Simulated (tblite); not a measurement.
A structure optimised at GFN2-xTB (Å):
```
atom  x, y, z in Å
C1    -0.9602   -2.0590    1.1910
C2    -0.5595   -1.4306   -0.1355
C3    -0.2985    0.0823   -0.0817
C4    -1.6022    0.8507    0.1450
O5    -2.6217    0.5100   -0.7547
O6     0.2220    0.4082   -1.3677
Si7    0.3331    1.7278   -2.2794
Si8    1.0267    0.6009    1.2158
C9     2.5931   -0.4202    0.9128
H10   -1.8746   -1.6111    1.5704
H11   -1.1395   -3.1228    1.0493
H12   -0.1770   -1.9395    1.9363
H13    0.3491   -1.9066   -0.5104
H14   -1.3510   -1.6127   -0.8683
H15   -1.3801    1.9274    0.0858
H16   -1.9921    0.6370    1.1411
H17   -2.2614    0.5711   -1.6476
H18    1.0316    1.1512   -3.4190
H19   -0.9754    2.2757   -2.6702
H20    1.0778    2.8102   -1.6294
H21    1.3000    2.0280    1.0110
H22    0.4888    0.4284    2.5708
H23    2.9024   -0.3471   -0.1268
H24    3.4122   -0.0628    1.5291
H25    2.4456   -1.4722    1.1413
```

Neutral, closed shell.

Problem. Which heavy atoms are bonded, and with what formal order?

Solution. C1–C2 1.52 Å (single); C2–C3 1.54 Å (single); C3–C4 1.53 Å (single); C4–O5 1.40 Å (single); C3–O6 1.43 Å (single); O6–Si7 1.61 Å (single); C3–Si8 1.93 Å (single); Si8–C9 1.89 Å (single). Bonds to hydrogen (Å): C1–H10 1.09; C1–H11 1.09; C1–H12 1.09; C2–H13 1.09; C2–H14 1.09; C4–H15 1.10; C4–H16 1.09; O5–H17 0.96; Si7–H18 1.46; Si7–H19 1.47; Si7–H20 1.47; Si8–H21 1.47; Si8–H22 1.47; C9–H23 1.09; C9–H24 1.09; C9–H25 1.09.

Problem. Give the structure as a SMILES string.

Solution. `CC[C@](CO)(O[SiH3])[SiH2]C`, C5H16O2Si2. Among its features: alcohol, Si–H bond and C–Si bond.

Problem. Name the point group.

Solution. C1 (no symmetry element, even within 0.4 Å).

Problem. Classify the heavy atoms.

Solution. C1: methyl carbon; C2: chain CH2 carbon; C3: sp3 carbon bound to oxygen; C4: carbinol carbon (C–OH); O5: alcohol oxygen; O6: silyl ether oxygen; Si7: oxygen-bound silicon; Si8: SiH2 silicon; C9: Si-methyl carbon.

Problem. What is the arrangement about O6?

Solution. It has 2 neighbours (C3, Si7) and is bent (angle 136.4°).

Problem. What is the arrangement about C2?

Solution. It has 4 neighbours (C1, C3, H13, H14) and is distorted tetrahedral (angles from 107.4° to 114.9°).

All values are computed, not measured.

The GFN2-xTB geometry optimisation behind this (25 atoms in its input) took 4.1 s (wall time) on one thread of Arm Neoverse N1, with a peak memory of 0.19 GiB. The host was shared with other jobs.
